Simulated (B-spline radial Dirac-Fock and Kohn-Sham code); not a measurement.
## How the binding energies of Np⁶⁵⁺ add up

System: neptunium as Np⁶⁵⁺, configuration [Ar] 3d10; nuclear rms radius 5.7436 fm (A = 237).

Input of the calculation (task.json; shells as n, l, electrons):

```json
{"items": [{
  "Z": 93,
  "q": 65,
  "cfg": [[1, 0, 2], [2, 0, 2], [2, 1, 6], [3, 0, 2], [3, 1, 6], [3, 2, 10]],
  "A": 237,
  "rrms": 5.7436,
  "do": ["binding"]
}]}
```

Run with: `python xray_run.py task.json out`

Level of theory: Dirac-Fock ΔSCF + Breit + QED; a radial atomic solver. Correlation and solid-state effects are left out. Energies are counted from the vacuum level.

All terms are in eV, carry their sign (relaxation lowers the binding energy) and add up to the binding energy; ⟨r⟩ is the mean radius of the orbital in the initial state.

```tsv
subshell	−ε (Koopmans)	relaxation	Breit	self-energy	vacuum polarisation	binding energy	⟨r⟩ (bohr)
1s	123786.9	-58.31	-494.61	-357.23	90.64	122967.4	0.013
2s	26741.1	-20.53	-63.13	-59.37	14.52	26612.6	0.055
2p1/2	25940.3	-25.46	-103.94	-5.84	1.82	25806.9	0.045
2p3/2	21871.2	-20.21	-55.50	-5.80	-0.37	21789.3	0.055
3s	9697.6	-3.16	-14.47	-14.74	3.58	9668.8	0.142
3p1/2	9346.4	-3.96	-23.40	-2.01	0.53	9317.6	0.133
3p3/2	8349.8	-2.86	-12.16	-1.82	-0.09	8332.9	0.150
3d3/2	7821.4	-4.33	-11.08	0.62	-0.11	7806.5	0.129
3d5/2	7618.4	-3.80	-7.72	0.11	-0.10	7606.9	0.134
```

For the deepest level, K (1s), the Breit terms make up -0.402 % of the binding energy, QED -0.217 % and orbital relaxation -0.047 %.

Spin-orbit splittings: 2p 4017.6 eV, 3p 984.7 eV, 3d 199.7 eV.

Going to the tabulated ground configuration of the next ion removes an electron from M5 (3d5/2), computed at 7606.9 eV. NIST lists 7610 ± 30 eV as the ionisation energy of this species (theoretical), +3.14 eV from the computed value, within the stated uncertainty.
